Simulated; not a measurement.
Gas-phase electronic energies from the program, PBE0-D4/def2-TZVP geometries. CBS: MP2 limit from def2 TZ/QZ plus the TZ coupled-cluster correction, frozen cores. For Ga outer-core shells are correlated without core-valence functions, which leaves a few kJ/mol of doubt a bond. Scalar relativity is left out up to krypton. Each species was taken in one conformer, which may not be the lowest.

Reaction (formal exchange of groups at a Ga–H bond): `[OH][GaH][F]` + `BOC(C)=O` → `[BH2][Ga]([OH])[F]` + `CC(=O)O`

| species | SCS-MP2/def2-QZVPP energy (Eh) |
| --- | --- |
| `[OH][GaH][F]` | -2099.87442 |
| `BOC(C)=O` | -254.17065 |
| `[BH2][Ga]([OH])[F]` | -2125.23000 |
| `CC(=O)O` | -228.77182 |

(1) Work out ΔE.

Largest T1 diagnostic among the species: 0.015.

Results:

(1) ΔE = (-2125.23000) + (-228.77182) − (-2099.87442) − (-254.17065) = 0.04325 Eh = +113.6 kJ/mol. CCSD(T)/CBS gives +106.8 kJ/mol.

Leaving LDA and LC-ωPBE aside and taking each functional with its dispersion term where it has one, the values, not all of them listed here, spread over 13.1 kJ/mol, from PBE-D4 to CAM-B3LYP-D4. LDA lies +11.3 kJ/mol from PBE without D4. At CCSD(T), def2-SVP lies +17.2 kJ/mol from the extrapolated value and def2-TZVPP +4.0 kJ/mol. From BLYP to BHLYP (50 % exact exchange), in def2-TZVPP and without D4, ΔE moves by +5.9 kJ/mol.

Wall-clock times of runs on species here (5 to 10 atoms): PBE-D4/def2-TZVPP single point (4 runs), 1.1 to 2.5 s each; CAM-B3LYP-D4/def2-TZVPP single point (4 runs), 1.3 to 3.5 s each; MP2/def2-QZVPP single point (4 runs), 8.5 to 18 s each; PBE0-D4/def2-TZVP vibrational analysis (4 runs), 43 to 99 s each. They ran on 2 to 4 threads of Arm Neoverse V1 (where recorded). Some hosts were shared, and the program was a development build.
